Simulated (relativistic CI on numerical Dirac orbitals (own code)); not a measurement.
# Radial parameters of Mt LXXIV

Computed by Dirac-Coulomb-Breit CI, orbitals from a KLI potential per configuration, a model potential for QED, unscaled Slater integrals (own radial code, finite nucleus).

Slater integrals F^k, G^k are unscaled and averaged over j, outside the closed core [Ar] 3d10; ζ comes from projecting the Hamiltonian with its Breit term on Σ l·s of the shell.

- 4s²4p⁵4d: ζ(4p) = 4.2547e+06, F^2(4p,4d) = 412190, G^1(4p,4d) = 501370, G^3(4p,4d) = 321800, ζ(4d) = 465250 cm⁻¹; <r>(4p) = 0.2371, <r^2>(4p) = 0.06425, <r>(4d) = 0.2384, <r^2>(4d) = 0.06525 (bohr units).
- 4s²4p⁵4f: ζ(4p) = 4.2479e+06, F^2(4p,4f) = 426410, G^2(4p,4f) = 315660, G^4(4p,4f) = 237090, ζ(4f) = 105090 cm⁻¹; <r>(4p) = 0.2372, <r^2>(4p) = 0.06431, <r>(4f) = 0.2165, <r^2>(4f) = 0.05267 (bohr units).
- 4s4p⁶4d: G^2(4s,4d) = 413100, ζ(4d) = 466550 cm⁻¹; <r>(4s) = 0.2223, <r^2>(4s) = 0.05597, <r>(4d) = 0.2384, <r^2>(4d) = 0.06524 (bohr units).

Averages of the first 10 configurations, taken without configuration mixing, which lowers the lowest level and can move excited configurations by several eV; other configurations of the list can lie among them:

```tsv
Configuration	Parity	States	Average energy above the lowest level (eV)
4s²4p⁶	even	1	0.2
4s²4p⁵4d	odd	60	645.5
4s²4p⁵4f	even	84	1067.0
4s4p⁶4d	even	20	1404.0
4s4p⁶4f	odd	28	1825.5
4s²4p⁵5s	odd	12	2097.9
4p⁶4d²	even	45	2816.2
4p⁵4d³	odd	720	3456.6
4p⁵4d²4f	even	3780	3870.0
4p⁵4d²5s	odd	540	4912.1
```

Run time: the calculation behind this took 1.9 s of wall time on one thread of Arm Neoverse N1. The host was shared with other jobs, which can slow a run.
